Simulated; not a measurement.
A set of 12 reactions (ligand exchange), with CCSD(T)/CBS values in kJ/mol:

| reaction | ΔE |
| --- | --- |
| `[CH3][InH][SH]` + `CNC` → `C[N](C)[InH][SH]` + CH₄ | -37.7 |
| `C[SiH](Cl)[SnH3]` + `[AlH2][SH]` → `[AlH2][S][SnH3]` + `C[SiH2]Cl` | -46.6 |
| `CC[SiH]` + `CNC` → `CN(C)[SiH]` + `CC` | -147.8 |
| `C[CH](C)[Cd][NH2]` + NH₃ → `[NH2][Cd][NH2]` + `CCC` | -28.2 |
| `CBBN` + CH₃OH → `CBBOC` + NH₃ | -4.3 |
| `C[O][Ga]([CH3])[NH2]` + H–F → `C[O][Ga]([NH2])[F]` + CH₄ | -85.9 |
| `BCO[SiH2][AlH2]` + `OC[SiH](F)F` → `F[SiH](F)C[O][AlH2]` + `BCO[SiH3]` | -155.6 |
| `CO[B](C)[AlH2]` + `BBO` → `BB[O][AlH2]` + `CBOC` | -186.4 |
| `C[SiH](Cl)[SnH3]` + `NCF` → `FC[NH][SnH3]` + `C[SiH2]Cl` | 29.9 |
| `[F][Sn][F]` + CH₃SH → `C[S][Sn][F]` + H–F | 7.2 |
| `C[Se]BCF` + H–F → `FBCF` + `C[SeH]` | -45.2 |
| `[SiH3]C[SiH2]Br` + `CO[Si](O)(O)O` → `CO[Si](O)(O)O[SiH3]` + `C[SiH2]Br` | -108.4 |

Isolated molecules relaxed with PBE0-D4/def2-TZVP; ΔE leaves out vibrations. CCSD(T)/CBS adds triple-zeta CCSD(T) − MP2 to the extrapolated MP2 energy (def2 sets, frozen cores). This one scheme is used for every species. DFT in def2-TZVPP. B3LYP here is the variant with VWN-RPA as its local correlation; programs differ in this. Elements past krypton have def2 core potentials. For Br, Cd, Ga, In, Se, Sn outer-core shells are correlated without core-valence functions, which leaves a few kJ/mol of doubt a bond. Scalar relativity is left out up to krypton. Each species was taken in one conformer, which may not be the lowest.

(1) Give the mean, mean absolute and largest difference (level minus CCSD(T)/CBS, kJ/mol) for: PBE-D4, PBE0-D4, B3LYP-D4, ωB97X-V, ωB97M-V, B3LYP, HF/def2-TZVPP, MP2/def2-TZVPP, SCS-MP2/def2-TZVPP, CCSD/def2-TZVPP, CCSD(T)/def2-TZVPP, HF/CBS(def2), MP2/CBS(def2), CCSD/CBS(def2). (Best estimate.)

The largest T1 diagnostic in the set is 0.017, for `[F][Sn][F]` (customary mark 0.02).

CCSD(T)/CBS is a level of theory with its own doubt, and the functionals carry their triple-zeta basis error, so these figures describe this set and don't rank the functionals.

Results:

(1) Computed: 
```
             level   mean  mean absolute  largest
            PBE-D4    7.4            8.8     23.5
           PBE0-D4    5.8            7.9     18.3
          B3LYP-D4   -2.2            4.9    -14.8
           ωB97X-V   -0.4            6.1     15.9
           ωB97M-V   -0.5            4.8    -15.1
             B3LYP   -2.7            8.7    -23.8
     HF/def2-TZVPP  -11.1           19.7    -41.3
    MP2/def2-TZVPP   -3.2            4.8    -13.0
SCS-MP2/def2-TZVPP   -5.2            6.7    -15.1
   CCSD/def2-TZVPP   -1.5            4.4    -11.0
CCSD(T)/def2-TZVPP   -0.9            2.5     -8.4
      HF/CBS(def2)  -12.0           21.2    -42.8
     MP2/CBS(def2)   -2.3            4.6    -11.7
    CCSD/CBS(def2)   -0.6            2.9     -5.7
```

Wall-clock times of runs on species here (2 to 15 atoms): PBE-D4/def2-TZVPP single point (41 runs), 0.2 to 15 s each on 2 to 4 threads, plus one NVIDIA H100 GPU for 3 of the runs; B97M-V/def2-TZVPP single point (31 runs), 0.45 to 32 s each on 2 to 4 threads, plus one NVIDIA H100 GPU for one of the runs; wB97M-V/def2-TZVPP single point (41 runs), 0.55 to 44 s each on 2 to 4 threads, plus one NVIDIA H100 GPU for 3 of the runs; PBE0-D4/def2-TZVP vibrational analysis (30 runs), 1.2 s to 3.2 min each on 2 to 4 threads, plus one NVIDIA H100 GPU for one of the runs. They ran on various AMD EPYC, Arm Neoverse and Intel Xeon processors (where recorded). Some hosts and some GPUs were shared, and the program was a development build.
